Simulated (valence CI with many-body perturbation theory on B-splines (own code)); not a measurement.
# Basis-set convergence for Th49+

Calculated by valence CI with perturbative core correlation (CI+MBPT): five valence electrons over a frozen Dirac-Fock core [Kr], radial functions for each j: 7 s, 7 p, 8 d, 6 f, 4 g, 1 h, with the one-electron correlation potential Σ1, the two-electron term Σ2, the three-electron term Σ3, Breit, model QED; selected CI, second order for the rest, scaled by the run's own slope (own B-spline code, finite nucleus).

The last digits are not significant, and no measured levels were compared; by estimate large intervals hold to a few tenths of a per cent, small ones and those within an open d or f shell to about a per cent. Among the levels kept, up to 380 cm⁻¹ of a level comes from second order outside the variational space, and about a tenth of that is noise between levels of different J, which matters for small intervals. Only levels of the ground parity were solved; by the run's estimate the other parity begins above the list, which can be wrong where configurations are misplaced.

The reference run has the lowest level (4d3/2^4 4d5/2) J=5/2 and an ionisation energy of 2739.08 eV. Its largest variational space holds 19999 state functions.

Levels are named by their leading jj configuration (3d3/2^4 stands for four electrons in 3d with j = 3/2), which in mixed levels can hold well under half, so a name can repeat and another be missing. Letters in brackets count levels of one name in rising energy.

Changed runs:
A. basis 6 s, 6 p, 5 d, 5 f, 1 g
B. basis 5 s, 5 p, 4 d, 4 f

Excitation energies of the reference run in cm⁻¹, and shifts in cm⁻¹:

```
                      Level  Reference      A      B
(4d3/2^3 4d5/2^2) J=5/2 [a]     355234   -278   -702
(4d3/2^3 4d5/2^2) J=7/2 [a]     402892   -121   +141
(4d3/2^3 4d5/2^2) J=3/2 [a]     409791    -85   +129
   (4d3/2^3 4d5/2^2) J=11/2     412943   +5.0   +171
    (4d3/2^3 4d5/2^2) J=9/2     432886    -63   +557
(4d3/2^3 4d5/2^2) J=5/2 [b]     447944    -20   +925
    (4d3/2^3 4d5/2^2) J=1/2     464359   +8.2  +1045
(4d3/2^3 4d5/2^2) J=7/2 [b]     464675    +24  +1031
(4d3/2^3 4d5/2^2) J=3/2 [b]     538863   +172  +1617
(4d3/2^2 4d5/2^3) J=5/2 [a]     752844   -323   -721
(4d3/2^2 4d5/2^3) J=7/2 [a]     790525   -251    -51
   (4d3/2^2 4d5/2^3) J=11/2     796534   -164   -106
     Ionisation energy (eV)    2739.08  -0.08  -0.21
```

Time and hardware: 3 timed runs behind this needed 49 s to 1.9 min of wall time each, on one thread of Arm Neoverse V1. The hosts were shared with other jobs, which can slow a run.
